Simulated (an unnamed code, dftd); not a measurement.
Reaction: SiHCl2F (dichloro(fluoro)silane, SMILES F[SiH](Cl)Cl) → SiHClF (SMILES F[SiH]Cl, doublet) + Cl (doublet) (the Cl-Si bond breaks)
Each species at its own B3LYP-D3(BJ)/def2-TZVP minimum (unnamed code).

Quantity: bond dissociation energy (enthalpy at 298 K, B3LYP-D3(BJ) rigid-rotor harmonic-oscillator terms), in kcal/mol. UHF or UKS for unpaired electrons; spin-orbit terms are left out. Correlated methods leave the cores frozen. Rows without X2C or -DK are non-relativistic. CBS(X,Y): correlation extrapolated as X^-3, Hartree-Fock from the larger set. A bracket is a step between two methods taken in the basis named. Functionals run without relativity, which enters their misses. Double hybrids freeze cores in their MP2 part. 'core' is core correlation in cc-pwCVTZ (1s frozen past Ne), 'X2C' scalar relativity in cc-pVTZ-DK, both at CCSD(T).

```
level                                                                                        program  bond dissociation energy (kcal/mol)  difference against the last row
------------------------------------------------------------------------------------  --------------  -----------------------------------  -------------------------------
PBE/def2-TZVPD                                                                               unnamed                                110.1                             -6.3
B3LYP/def2-TZVPD                                                                             unnamed                                106.6                             -9.8
PBE0-D3(BJ)/def2-TZVPD                                                               unnamed + dftd3                                111.9                             -4.5
PBE0/def2-TZVPD                                                                              unnamed                                110.7                             -5.7
r2SCANh/def2-TZVPD                                                                           unnamed                                111.2                             -5.2
B2PLYP-D3(BJ)/def2-TZVPD                                                             unnamed + dftd3                                111.4                             -5.0
B2PLYP/def2-TZVPD                                                                            unnamed                                110.1                             -6.3
MP2/CBS(cc-pV(T+d)Z,cc-pV(Q+d)Z)                                                             unnamed                                121.4                              5.0
CCSD(T)/cc-pV(D+d)Z                                                                          unnamed                                104.4                            -12.0
CCSD(T)/CBS(cc-pV(T+d)Z,cc-pV(Q+d)Z)                                                         unnamed                                116.6                              0.2
CCSD(T)/CBS(cc-pV(T+d)Z,cc-pV(Q+d)Z) + core + X2C                                            unnamed                                116.4                              0.0
CCSDT(Q)/cc-pV(D+d)Z                                                                         unnamed                                104.4                            -12.0
CCSD(T)/CBS(cc-pV(T+d)Z,cc-pV(Q+d)Z) + [CCSDT(Q) - CCSD(T)]/cc-pV(D+d)Z + core + X2C         unnamed                                116.4                              0.0
```
